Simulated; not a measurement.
Species: the gold ion Au+. Configuration: [Xe] 4f14 5d10 (the NIST ground configuration).

Calculated with a radial shooting solver on a logarithmic mesh with Libxc functionals: Dirac Kohn-Sham, LDA (Slater exchange, Perdew-Wang correlation), spin-unpolarised, spherical densities, point nucleus; speed of light set to 102.777 atomic units (0.75 times the physical value, a model run).

Energy parts (eV):
| part | energy |
|---|---|
| total | -554949.34 |
| kinetic | 765327.90 |
| electron-nucleus | -1517871.73 |
| Hartree | 207979.10 |
| exchange-correlation | -10384.61 |

Orbitals (lengths in bohr, moments of r in powers of bohr; r(max) is where P^2 peaks):
orbital,occ.,eigenvalue (eV),<r^4>,<r>,r(max),<1/r>
1s1/2,2,-89516.69,2.904e-07,0.01464,0.008186,121.9
2s1/2,2,-16695.00,0.00003832,0.06101,0.05225,31.39
2p1/2,2,-15951.94,0.00002145,0.04859,0.03576,31.11
2p3/2,4,-11820.48,0.00005423,0.06533,0.05053,19.63
3s1/2,2,-3966.246,0.001505,0.1642,0.1520,10.79
3p1/2,2,-3652.562,0.001293,0.1545,0.1406,10.62
3p3/2,4,-2730.132,0.002565,0.1859,0.1707,7.657
3d3/2,4,-2278.081,0.001698,0.1615,0.1319,7.528
3d5/2,6,-2122.158,0.002024,0.1702,0.1394,7.049
4s1/2,2,-892.4662,0.03445,0.3683,0.3476,4.379
4p1/2,2,-761.1588,0.03644,0.3694,0.3450,4.231
4p3/2,4,-535.6675,0.07064,0.4373,0.4067,3.237
4d3/2,4,-347.8524,0.08513,0.4461,0.3998,3.018
4d5/2,6,-315.1961,0.1014,0.4666,0.4172,2.848
4f5/2,6,-82.7851,0.2033,0.5049,0.3767,2.447
4f7/2,8,-76.4489,0.2270,0.5180,0.3851,2.384
5s1/2,2,-148.4401,0.8950,0.8356,0.7678,1.722
5p1/2,2,-104.8109,1.254,0.8984,0.8082,1.573
5p3/2,4,-65.5121,2.826,1.094,0.9682,1.222
5d3/2,4,-17.0701,14.61,1.529,1.190,0.8693
5d5/2,6,-14.3279,20.80,1.657,1.266,0.7996

The highest occupied level is 5d5/2 at -14.328 eV. The density falls to 0.001 e/bohr^3 at r = 3.83 bohr.

Cost: the calculation behind this took 0.17 s of wall time on one thread (processor not recorded).
